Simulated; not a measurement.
The gradient vanishes at this geometry of BH5.

```xyz
6

B     -0.2536     0.0000     0.0000
H      0.5562     0.0000     0.9824
H      0.5562     0.0000    -0.9824
H      1.0071     0.0000     0.0000
H     -0.7796     1.0572     0.0000
H     -0.7796    -1.0572     0.0000
```
Charge 0, spin multiplicity 1.

**Question.** Minimum or saddle, according to Hartree-Fock/6-31G, restricted?

**Answer.** First-order saddle, 1672i cm⁻¹. Modes (cm⁻¹): 1672i, 1047, 1225, 1236, 1261, 1310, 1409, 2281, 2289, 2580, 2734, 2842. The lowest imaginary mode moves mainly H4. Stepping along it and relaxing lowers the energy by 29.5 kcal/mol: it ends as separated BH3 + H2 (closest contact B1···H4 3.4 Å), and the point group is then Cs (saddle of unresolved order (runs that reach this point disagree; here 51i cm⁻¹)).
